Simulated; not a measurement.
The gradient vanishes at this geometry of SiI2 (point group D∞h).

```xyz
3

Si     0.0000     0.0000     0.0000
I      0.0000     0.0000     2.6055
I      0.0000     0.0000    -2.6055
```
Charge 0, spin multiplicity 1.

Question: A frequency calculation with PBE0/def2-TZVP with def2 ECPs, restricted follows. What does it show?

Answer: Saddle of order 2, 185i, 185i cm⁻¹. Harmonic wavenumbers (cm⁻¹): 185i, 185i, 137, 307. The lowest imaginary mode moves mainly Si1. Stepping along it and relaxing lowers the energy by 36.4 kcal/mol: the bonds are kept, in a shape that is bent, 103° (that point against this one: I–Si 2.47 against 2.61 Å; sorted bond angles differing by up to 77°), and the point group is then C2v (minimum).
